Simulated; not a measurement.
W(C6H5OMe)2 (C14H16O2W). Total charge 0; singlet. Geometry PBE-D4/def2-SVP, basis def2-TZVP.

```xyz
33

W    -0.0656   -0.1062   -0.0037
C     2.0854   -0.6877   -0.7426
O     2.7619   -0.2875   -1.8594
C     2.3594   -0.8254   -3.1060
C     2.1704    0.1854    0.3830
C     1.5307   -0.1668    1.6254
C     0.8129   -1.3992    1.7117
C     0.6222   -2.2115    0.5586
C     1.2211   -1.8343   -0.7015
H     2.9243   -0.2771   -3.8840
H     1.2672   -0.6775   -3.2704
H     2.5966   -1.9098   -3.1949
H     2.7607    1.1086    0.2883
H     1.6488    0.4770    2.5099
H     0.3032   -1.6667    2.6507
H     0.0156   -3.1284    0.6200
H     1.1114   -2.4955   -1.5727
C    -1.5748    1.5166    0.7705
O    -1.5556    2.2454    1.9254
C    -1.8911    1.5839    3.1317
C    -0.8002    2.0389   -0.3083
C    -0.7895    1.3707   -1.5851
C    -1.5637    0.1816   -1.7527
C    -2.2373   -0.4091   -0.6468
C    -2.2078    0.2330    0.6476
H    -1.6794    2.2961    3.9520
H    -1.2720    0.6678    3.2699
H    -2.9682    1.3045    3.1751
H    -0.2449    2.9753   -0.1510
H    -0.2416    1.8080   -2.4332
H    -1.5449   -0.3475   -2.7186
H    -2.7807   -1.3587   -0.7710
H    -2.7746   -0.2039    1.4819
```

```json
{"run": "A", "HOMO (eV)": "-3.80", "LUMO (eV)": "-0.75"}
{"run": "B", "HOMO (eV)": "-3.98", "LUMO (eV)": "-0.59"}
{"run": "C", "HOMO (eV)": "-3.04", "LUMO (eV)": "-1.37"}
{"run": "D", "HOMO (eV)": "-2.96", "LUMO (eV)": "-1.27"}
{"run": "E", "HOMO (eV)": "-6.08", "LUMO (eV)": "1.29"}
{"run": "F", "HOMO (eV)": "-3.13", "LUMO (eV)": "-1.22"}
```

In the def2 sets W takes a core potential; there is no spin–orbit coupling. B3LYP takes the VWN-RPA correlation. Single mean-field runs in def2-TZVP are fitted with def2-universal-jkfit.

Question: The runs used B3LYP, PBE, PBE0, r2SCAN, revPBE, ωB97X-V. Estimate which is which.

Answer: A B3LYP (20 % exact exchange); B PBE0 (25 % exact exchange); C PBE (0 % exact exchange); D revPBE (0 % exact exchange); E ωB97X-V (range-separated); F r2SCAN (0 % exact exchange). Exact exchange lowers occupied and raises empty levels; among semilocal functionals meta-GGAs tend to open the gap a little, and such runs are hard to tell apart. The gap grows from 1.67 eV (PBE) to 7.37 eV (ωB97X-V).

Timing: 6 timed runs behind this (inputs of 33 atoms) needed 5.5 to 24 s of wall time each (median 10 s), on one NVIDIA H100 GPU, with 2 threads of AMD EPYC 7R13. Among them: PBE-D4/def2-TZVP single point, 7 s; wB97X-V/def2-TZVP single point, 9.5 s. Launch command: `dft run in.yaml --threads 2 --pin off --events-out ev --progress --plain --max-ram 32768MiB --backend cuda --devices 0, --max-vram 18GiB`. This isn't a like-for-like benchmark. The hosts and some GPUs were shared with other jobs. The program was a development build.
